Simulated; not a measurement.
The numbers below are computed, except where a source is named.
Ionisation of the einsteinium ion Es54+, [Kr] 4d9, to Es55+, [Kr] 4d8, under several functionals. Dirac Kohn-Sham, spin-unpolarised, spherical densities, finite nucleus; open shells fill j = l - 1/2 first; a radial shooting solver on a logarithmic mesh with Libxc functionals.

functional	E(Es54+) (hartree)	Exc (hartree)	IE (eV)	-e(HOMO) (eV)	<r> HOMO (bohr)	IE error (eV)
XLYP	-31861.3491	-436.2002	3375.4	3335.5	0.2876	+5.4
exchange-only LDA	-31834.8491	-409.5192	3371.9	3332.0	0.2876	+1.9
OLYP	-31865.1476	-440.0983	3380.2	3340.3	0.2872	+10.2
Wu-Cohen GGA	-31855.9051	-430.7172	3375.6	3335.7	0.2875	+5.6
exchange-only PBE	-31855.2532	-430.0724	3373.5	3333.5	0.2876	+3.5
LDA (Slater exchange, Perdew-Wang correlation)	-31840.7365	-415.4238	3375.1	3335.1	0.2875	+5.1
LDA (Slater exchange, VWN5 correlation)	-31840.7547	-415.4420	3375.1	3335.2	0.2875	+5.1
BLYP	-31859.8981	-434.7387	3375.3	3335.4	0.2876	+5.3

NIST Atomic Spectra Database: 3370 eV (theoretical). Closest: exchange-only LDA. The Delta-SCF values span 8.28 eV, the total energies 30.30 hartree. The highest occupied level is 4d5/2. Spin polarisation and multiplet splitting are left out, so open shells lie too high by an amount that depends on their filling.

Beside tabulated values, note that spin-unpolarised runs miss the spin-polarisation part of the exchange energy of open shells.

Cost: 16 timed runs behind this took 0.09 to 0.11 s of wall time each (median 0.1 s), on one thread (processor not recorded).
